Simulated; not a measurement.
Correlation energies from several functionals, in hartree. Species: Eu56+ [He] 2s2 2p3; Ga+ [Ar] 3d10 4s2; Ne9+ 1s1; Sn2+ [Kr] 4d10 5s2; P5+ [Ne]. Method: non-relativistic Kohn-Sham, LDA (Slater exchange, Perdew-Wang correlation), spin-polarised, spherical densities, point nucleus; computed with a radial shooting solver on a logarithmic mesh with Libxc functionals. Every spin shell is full or empty, so the densities are truly spherical. Functionals are evaluated on that one density, not self-consistently.

\begin{tabular}{lrrrrr}
functional & Eu56+ & Ga+ & Ne9+ & Sn2+ & P5+ \\ \hline
PW92 & -0.88709 & -2.7137 & -0.049790 & -4.6732 & -0.90188 \\
PZ & -0.87182 & -2.7098 & -0.050212 & -4.6717 & -0.89949 \\
Wigner & -0.30103 & -1.5958 & 0 & -2.5803 & -0.53790 \\
Chachiyo & -0.86347 & -2.6728 & -0.049364 & -4.6126 & -0.88741 \\
PBEsol & -0.28532 & -1.6408 & -0.0087292 & -2.9387 & -0.46703 \\
LYP & -0.29274 & -1.4573 & 0 & -2.4756 & -0.43539 \\
P86 & -0.56680 & -1.6273 & -0.0048019 & -2.9427 & -0.45565 \\
revTPSS & -0.23923 & -1.4577 & 0 & -2.6290 & -0.40731 \\
SCAN & -0.24093 & -1.4507 & 0 & -2.5961 & -0.38387 \\
\end{tabular}

Time and hardware: 5 timed runs behind this needed 0.07 to 0.3 s of wall time each (median 0.15 s), on one thread (processor not recorded).
